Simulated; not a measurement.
The numbers below are computed, except where a source is named.
Species: Sr30+. Configuration: [He] 2p6 (not the ground configuration).

Code: a radial shooting solver on a logarithmic mesh with Libxc functionals. Model: Dirac Kohn-Sham, PBEsol, spin-unpolarised, spherical densities, finite nucleus; Fermi nuclear charge, rms radius 4.224 fm.

Energy parts (hartree):
part                       energy
total                 -2343.90684
kinetic                2420.78469
electron-nucleus      -4979.31520
Hartree                 265.09838
exchange-correlation    -50.47470

Orbitals (lengths in bohr, moments of r in powers of bohr; <r^-3> diverges for s and p1/2):
orbital  occ.  eigenvalue (hartree)  <r^-3>       <r^4>
1s1/2       2             -652.2195       -  0.00001091
2s1/2       0             -139.1349       -    0.001770
2p1/2       2             -133.4468       -    0.001149
2p3/2       4             -130.7078    1856    0.001250
3p1/2       0             -55.54724       -     0.03987
3p3/2       0             -54.82026   497.7     0.04204

The highest occupied level is 2p3/2 at -3556.7 eV. The configuration is held as typed, so some empty levels lie below it. The density falls to 0.001 e/bohr^3 at r = 0.58 bohr. Summed over all electrons, <r^2> = 0.1548 bohr^2, which gives a Langevin (diamagnetic) susceptibility term of -0.123 x 10^-6 cm^3/mol.

Timing: the run behind this took 0.03 s of wall time on one thread (processor not recorded).
